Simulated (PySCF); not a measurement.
This PySCF input asks for the NMR shieldings of `FCC1=C([O][GeH3])C1`, C4H7FGeO; the geometry comes from GFN2-xTB.

```python
import basis_set_exchange as bse
import numpy as np
from pyscf import gto, dft
from pyscf.prop import nmr

atoms = """
F    -0.881438   -1.786583    0.071247
C    -1.748274   -0.707592   -0.076264
C    -0.916273    0.491834   -0.216495
C     0.305696    0.934191   -0.255153
O     1.599928    0.690934   -0.205344
Ge    2.147041   -1.013823    0.019159
C    -0.748185    1.985009   -0.404354
H    -2.359982   -0.913129   -0.963532
H    -2.383411   -0.688466    0.818260
H     1.650996   -1.808885   -1.143641
H     1.612291   -1.495087    1.327861
H     3.620839   -0.775605    0.012423
H    -0.963388    2.657459    0.421448
H    -0.936517    2.429270   -1.377881
"""
names = dict.fromkeys(["F", "C", "O", "Ge", "H"], "pcSseg-1")
basis = {el: gto.basis.parse(bse.get_basis(n, elements=[el], fmt="nwchem")) for el, n in names.items()}
mol = gto.M(atom=atoms, basis=basis, charge=0, verbose=0)
mf = dft.RKS(mol, xc="PBE0")
mf.grids.level = 2
mf.grids.alignment = dft.numint.BLKSIZE   # the property module wants whole blocks of grid points
mf.conv_tol = 1e-9
mf.kernel()

calc = nmr.RKS(mf)   # GIAO
C = mf.mo_coeff
Co = C[:, mf.mo_occ > 0]
resp = mf.gen_response(singlet=True, hermi=2)
def vind(x):   # induced exchange potential for any number of trial vectors
    d = np.einsum("pi,xij,qj->xpq", C, 2 * x.reshape(-1, C.shape[1], Co.shape[1]), Co, optimize=True)
    return np.einsum("xpq,pi,qj->xij", resp(d - d.transpose(0, 2, 1)), C, Co, optimize=True).ravel()
mo1, _ = nmr.rhf.solve_mo1(calc, with_cphf=vind)
sigma = calc.kernel(mo1)
for i, s in enumerate(sigma):   # ppm
    print("%2d %-2s %9.2f" % (i, mol.atom_pure_symbol(i), np.trace(s) / 3))
```

Task: What does it print?

Result: 
```
 0 F     410.10
 1 C     101.06
 2 C     107.75
 3 C      37.39
 4 O     261.04
 5 Ge   1384.90
 6 C     163.02
 7 H      26.02
 8 H      26.01
 9 H      26.65
10 H      26.65
11 H      26.74
12 H      29.59
13 H      29.59
```

These numbers come from an equivalent density-fitted implementation of the same equations, which agrees with the script to about 0.01 ppm for H and up to a few tenths of a ppm for heavy atoms, so last digits may differ.

Relativistic effects, spin–orbit coupling among them, are left out; they matter for Ge and for the light atoms bonded to it.

Size and cost of the density-fitted run: 178 basis functions, 46 s wall time on 1 thread of an Arm Neoverse N1, shared host; peak memory 0.95 GiB.
